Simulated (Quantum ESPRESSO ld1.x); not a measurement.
Fr50+, 37 electrons, occupied as [Kr] 4d1 (the NIST ground configuration). Method: non-relativistic Kohn-Sham, LDA (Slater exchange, VWN5 correlation), spin-unpolarised, spherical densities, point nucleus; relativity is left out, which matters for an element this heavy; computed with ld1.x of Quantum ESPRESSO 7.5.

Normalised radial functions P(r) = r R(r), r in bohr:

r	5s
0.001413	0.1279
0.001825	0.1592
0.002339	0.1945
0.003022	0.2357
0.003903	0.2798
0.005042	0.3229
0.006513	0.3579
0.008414	0.3742
0.01087	0.3565
0.01404	0.2872
0.01814	0.1506
0.02343	-0.0560
0.03026	-0.3058
0.03878	-0.5206
0.05009	-0.5980
0.06471	-0.4071
0.08358	0.0727
0.108	0.6294
0.1395	0.8183
0.1802	0.2822
0.2327	-0.6975
0.3006	-1.0926
0.3883	-0.1629
0.4976	1.2324
0.6428	1.6381
0.8303	0.9097
1.073	0.2310
1.386	0.0240
1.79	0.0008

5s (empty): eigenvalue -1770.7 eV, 4 radial nodes at r = 0.0220, 0.0809, 0.194, 0.399 bohr, <r> = 0.583 bohr, 90 % of the charge inside 0.806 bohr.

Timing: the calculation behind this took 1.3 s of wall time on one thread (processor not recorded).
